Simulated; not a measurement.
`C[O][Al]([CH3])[SiH3]` → `C[SiH2][AlH][CH2]O`  (isomerisation)

Computed with an electronic-structure code on PBE0-D4/def2-TZVP structures; ΔE is electronic, products minus reactants. CCSD(T)/CBS adds triple-zeta CCSD(T) − MP2 to the extrapolated MP2 energy (def2 sets, frozen cores). Functionals use def2-TZVPP. B3LYP here is the variant with VWN-RPA as its local correlation; programs differ in this. Each species was taken in one conformer, which may not be the lowest.

Question: Is it downhill or uphill in electronic energy at CCSD(T)/CBS, and by how much? (Estimate.)

Answer: the program gave: Uphill: ΔE = +170.2 kJ/mol.

Question: What do these levels give: r2SCAN-D4, PBE0-D4, B3LYP-D4, PBE, MP2/def2-TZVPP, SCS-MP2/def2-TZVPP? (Best estimate.)

Answer: Computed: r2SCAN-D4 174.8, PBE0-D4 163.5, B3LYP-D4 173.4, PBE 163.8, MP2/def2-TZVPP 175.5, SCS-MP2/def2-TZVPP 175.8 kJ/mol.

Largest T1 diagnostic among the species: 0.013.

In def2-TZVPP, CCSD(T) changes the Hartree–Fock value by −6.5 kJ/mol (the triples alone add −0.6 kJ/mol) and MP2 changes it by −3.5 kJ/mol.

Wall-clock times of runs on species here (14 atoms): PBE0-D4/def2-TZVPP single point (2 runs), 3.9 to 5.5 s each; CCSD(T)/def2-TZVPP single point (2 runs), 7.6 to 15 min each. They ran on 4 threads of Arm Neoverse V1 or Intel Xeon Platinum 8259CL. The hosts were shared, so the times are rough. The program was a development build.
